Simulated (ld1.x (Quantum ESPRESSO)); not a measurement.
## Pseudopotential generation for neptunium (Np): TM semilocal, LDA (PZ), non-relativistic.

Input for ld1.x (Quantum ESPRESSO) 7.5:

```
&input
   title='Np', zed=93., rel=0, dft='PZ', iswitch=3,
   config='[Rn] 5f4 6d1 7s1 7p0',
   nld=4, rlderiv=2.50, eminld=-5.0, emaxld=5.0, deld=0.02
 /
 &inputp
   pseudotype=1, tm=.true., lloc=1,
   nlcc=.false.,
   file_pseudopw='Np.pp', file_wfcaegen='ae.wfc', file_wfcncgen='nc.wfc'
 /
4
6S  1  0   2.00   0.00  2.30  2.30  0.0
6D  3  2   1.00   0.00  0.90  0.90  0.0
5F  4  3   4.00   0.00  1.75  1.75  0.0
6P  2  1   6.00   0.00  1.70  1.70  0.0
 &test
   configts(1)='5f4 6s2 6p6 6d1 7s1 7p0'
 /
```

Command:

```bash
ld1.x < Np.in > Np.out
```

Resulting log (shortened: banner, matrices, multipoles, cross overlaps and the repeated all-electron block are left out):

```
[... start of the log left out ...]
     Warning: convergence not achieved
     Computing logarithmic derivative in   2.48723
     Computing the partial wave expansion
     R is outside the sphere for l=    0 j= 0.00
       no projector for channel:   1
     R is outside the sphere for l=    2 j= 0.00
     R is outside the sphere for l=    3 j= 0.00

     ---------------------- Testing the pseudopotential ----------------------

     Np

     atomic number is 93.00   valence charge is 15.00
     dft =PZ   lsd =0 sic =0 latt =0  beta=0.20 tr2=1.0E-14
     mesh =1293 r(mesh) = 101.23054 xmin = -7.00 dx = 0.01250

     n l     nl             e AE (Ry)        e PS (Ry)    De AE-PS (Ry)
     4 3     5F   1( 4.00)       -1.24655       -0.00000       -1.24655  !
     1 0     6S   1( 2.00)       -3.14119       -0.00197       -3.13922  !
     2 1     6P   1( 6.00)       -2.10240       -0.00000       -2.10240  !
     3 2     6D   1( 1.00)       -0.68081       -0.34517       -0.33564  !
     2 0     7S   1( 1.00)       -0.60194       -0.00074       -0.60119  !
     3 1     7P   1( 0.00)       -0.40673       -0.40963        0.00289

     eps = 1.6E+01  iter =201

     Etot =  -52650.395612 Ry,  -26325.197806 Ha, -716345.125497 eV
     Etotps =   -41.542532 Ry,     -20.771266 Ha,    -565.214941 eV

     Ekin =      49.412795 Ry,      24.706397 Ha,     672.295320 eV
     Encl =    -117.783419 Ry,     -58.891710 Ha,   -1602.525058 eV
     Ehrt =      43.572499 Ry,      21.786249 Ha,     592.834044 eV
     Ecxc =      -7.749447 Ry,      -3.874724 Ha,    -105.436602 eV
     Epseu=      -8.994959 Ry,      -4.497479 Ha,    -122.382645 eV

     ---------------------- End of pseudopotential test ----------------------
```

The run took about 1.8 s on one core of a shared server CPU.
